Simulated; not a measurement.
Coupled-cluster diagnostics for W(C6H5CF3)(CO)3 (C₁₀H₅F₃O₃W).

Geometry of the singlet (PBE-D4/def2-SVP):

```xyz
22

W     0.358   -0.025   -0.928
C    -0.365    0.331    1.285
C    -0.180    1.549    2.157
F    -0.759    2.642    1.611
F     1.128    1.818    2.362
F    -0.747    1.363    3.377
C     0.608   -0.721    1.290
C     0.394   -1.916    0.535
C    -0.754   -2.008   -0.310
C    -1.748   -0.978   -0.315
C    -1.522    0.207    0.445
H     1.517   -0.607    1.896
H     1.142   -2.719    0.551
H    -0.891   -2.896   -0.942
H    -2.638   -1.066   -0.950
H    -2.244    1.034    0.404
C     0.694   -0.755   -2.756
O     0.869   -1.220   -3.813
C     2.255    0.589   -0.933
O     3.369    0.936   -0.881
C    -0.091    1.709   -1.805
O    -0.393    2.733   -2.278
```

In the def2 sets W takes a core potential; there is no spin–orbit coupling. Correlated methods freeze 16 core orbitals; core or outer-core shells of W are correlated, in sets that lack core-valence functions.

(1) Estimate the CCSD(T) correlation energy, the shares of MP2 and (T), T1 and the reference's ⟨S²⟩ for: charge 0, singlet, own geometry in def2-SVP; and the rough time on 2 threads of AMD EPYC 7R13 on a shared host and a share (18 GiB) of an NVIDIA H100 80GB HBM3.

Results:

(1) 
| state | basis | correlation (eV) | MP2 share (%) | (T) share (%) | T1 | ⟨S²⟩ (pure) | wall time |
| --- | --- | --- | --- | --- | --- | --- | --- |
| charge 0, singlet, own geometry | def2-SVP | -79.064 | 97.5 | 4.4 | 0.018 | 0.00 (0.00) | 36 s |
Customary marks for T1 are 0.02 (closed shells), 0.045 (open shells) and about 0.05 (3d metals). T1 stays under 0.02 throughout.
